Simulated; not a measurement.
Isolated molecules relaxed with PBE0-D4/def2-TZVP; ΔE leaves out vibrations. CBS: MP2 limit from def2 TZ/QZ plus the TZ coupled-cluster correction, frozen cores. This one scheme is used for every species. DFT in def2-TZVPP. B3LYP here is the variant with VWN-RPA as its local correlation; programs differ in this. One conformer a species, not always the lowest.

Reaction (ligand exchange at the Si–N bond): `N[Si](N)(F)Cl` + CH₃OH → `CO[Si](N)(F)Cl` + NH₃

`N[Si](N)(F)Cl`:

Z-matrix (Å, degrees):
```
Si
N 1 1.684
F 1 1.593 2 116.4
N 1 1.688 2 109.6 3 118.2
Cl 1 2.053 2 105.5 3 -114.9
H 2 1.006 1 121.2 3 -68.8
H 2 1.005 1 121.8 3 87.4
H 4 1.006 1 120.4 2 53.2
H 4 1.007 1 120.4 2 -158.4
```

CH₃OH:

Z-matrix (Å, degrees):
```
C
O 1 1.409
H 1 1.097 2 112.4
H 1 1.090 2 107.0 3 -118.5
H 1 1.097 2 112.4 3 123.0
H 2 0.959 1 108.5 3 -61.6
```

`CO[Si](N)(F)Cl`:

```xyz
11

C     0.931   -0.357   -1.645
O     0.518   -0.574   -0.310
Si   -0.545    0.333    0.498
N    -0.492   -0.109    2.113
F    -0.184    1.858    0.209
Cl   -2.458    0.132   -0.185
H     1.757   -1.037   -1.854
H     0.114   -0.569   -2.342
H     1.269    0.672   -1.794
H     0.365   -0.347    2.579
H    -1.275   -0.001    2.732
```

NH₃:

Cartesian coordinates in Å:
```
N 0.127 -0.087 -0.236
H -0.755 -0.561 -0.086
H 0.698 -0.258 0.583
H -0.069 0.906 -0.260
```

(1) Is it downhill or uphill in electronic energy at CCSD(T)/CBS, and by how much? (Best estimate.)

(2) What do these levels give: r2SCANh-D4, r2SCAN, PBE0, B3LYP, RPA@PBE/def2-TZVPP, MP2/def2-QZVPP? (Best estimate.)

(3) What do rigid-rotor, harmonic-oscillator terms from PBE0-D4/def2-TZVP frequencies (298.15 K, 1 bar) make of the CCSD(T)/CBS value? (An estimate is asked.)

Largest T1 diagnostic among the species: 0.010.

## Answers

(1) The program gave: Downhill: ΔE = -41.8 kJ/mol.

(2) The program gave: r2SCANh-D4 -41.6, r2SCAN -41.0, PBE0 -35.4, B3LYP -39.7, RPA@PBE/def2-TZVPP -43.4, MP2/def2-QZVPP -42.4 kJ/mol.

(3) The calculation gave: ΔZPE = -3.2 kJ/mol, ΔH = -41.6 kJ/mol, ΔS = 1 J/(mol·K), ΔG = -41.9 kJ/mol.

Leaving LDA and LC-ωPBE aside and taking each functional with its dispersion term where it has one, the values, not all of them listed here, spread over 8.1 kJ/mol, from BHLYP-D4 to revPBE-D4. The D4 term adds −3.2 kJ/mol with B3LYP and −2.0 kJ/mol with PBE0; it sums over pairs of atoms, weighted by their polarisabilities, and B3LYP, whose exchange is more repulsive, gets the larger term.

Wall-clock times of runs on species here (4 to 11 atoms): revPBE-D4/def2-TZVPP single point (4 runs), 0.56 to 2 s each; PBE0-D4/def2-TZVPP single point (4 runs), 0.46 to 3.4 s each; LC-wPBE/def2-TZVPP single point (2 runs), 0.75 to 2.6 s each; PBE0-D4/def2-TZVP relaxation (4 runs), 2.4 to 45 s each; CCSD(T)/def2-TZVPP single point (4 runs), 1.6 s to 4.6 min each; PBE0-D4/def2-TZVP vibrational analysis (4 runs), 7.5 s to 2.9 min each. They ran on 2 to 4 threads of various AMD EPYC, Arm Neoverse and Intel Xeon processors (where recorded). Some hosts were shared, so the times are rough. The program was a development build.
